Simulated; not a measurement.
`C=C[Si](N)(O)Cl` and `N[Si](O)(Cl)[SbH2]` differ in one atom or group.

PBE0-D4/def2-TZVP geometries, multiplicity 1. Each molecule was computed in one conformer, which needn't be the lowest.

Elements past krypton have def2 core potentials.

```
                                          property  `C=C[Si](N)(O)Cl`
              HOMO–LUMO gap (PBE0/def2-TZVPP) / eV               7.17
             HOMO–LUMO gap (B3LYP/def2-TZVPP) / eV               6.70
size of the dipole moment (ωB97M-V/def2-TZVPP) / D               3.03
                HOMO energy (PBE0/def2-TZVPP) / eV              -7.89
                 LUMO energy (PBE/def2-TZVPP) / eV              -1.70
           HOMO–LUMO gap (ωB97M-V/def2-TZVPP) / eV              11.62
```

Q: What does the change do to each property? (An estimate is asked.)

A: Computed: 
```json
{"property": "HOMO–LUMO gap (PBE0/def2-TZVPP) / eV", "`N[Si](O)(Cl)[SbH2]`": "6.74", "shift": "-0.43"}
{"property": "HOMO–LUMO gap (B3LYP/def2-TZVPP) / eV", "`N[Si](O)(Cl)[SbH2]`": "6.32", "shift": "-0.38"}
{"property": "size of the dipole moment (ωB97M-V/def2-TZVPP) / D", "`N[Si](O)(Cl)[SbH2]`": "2.24", "shift": "-0.79"}
{"property": "HOMO energy (PBE0/def2-TZVPP) / eV", "`N[Si](O)(Cl)[SbH2]`": "-6.94", "shift": "0.95"}
{"property": "LUMO energy (PBE/def2-TZVPP) / eV", "`N[Si](O)(Cl)[SbH2]`": "-0.96", "shift": "0.74"}
{"property": "HOMO–LUMO gap (ωB97M-V/def2-TZVPP) / eV", "`N[Si](O)(Cl)[SbH2]`": "10.42", "shift": "-1.20"}
```

With PBE0 the HOMO rises by 0.95 eV and the LUMO rises by 0.52 eV, so the gap narrows by about 0.43 eV. PBE moves the HOMO by 0.58 eV and ωB97M-V by 1.30 eV. Dipoles are sizes alone; their direction can turn.

B3LYP here is the variant with VWN-RPA as its local correlation; programs differ in this.

Spin–orbit coupling is left out; it splits and shifts lone-pair levels of the heavy atoms by tenths of an eV.

Positive LUMOs are unbound, so they and the gaps depend on the basis.

Wall times of runs on species here (10 to 12 atoms): PBE0-D4/def2-TZVPP single point (2 runs), 2.6 to 6 s each on 2 to 4 threads, plus one NVIDIA H100 GPU for one of the runs; B97M-V/def2-TZVPP single point, 9 s on 4 threads; PBE0-D4/def2-TZVP relaxation (2 runs), 20 to 69 s each on 2 to 4 threads, plus one NVIDIA H100 GPU for one of the runs; PBE0-D4/def2-TZVP vibrational analysis, 3.6 min on 4 threads. They ran on AMD EPYC 7R13 or virtual AMD Turin. The hosts and some GPUs were shared with other jobs. The program was a development build.
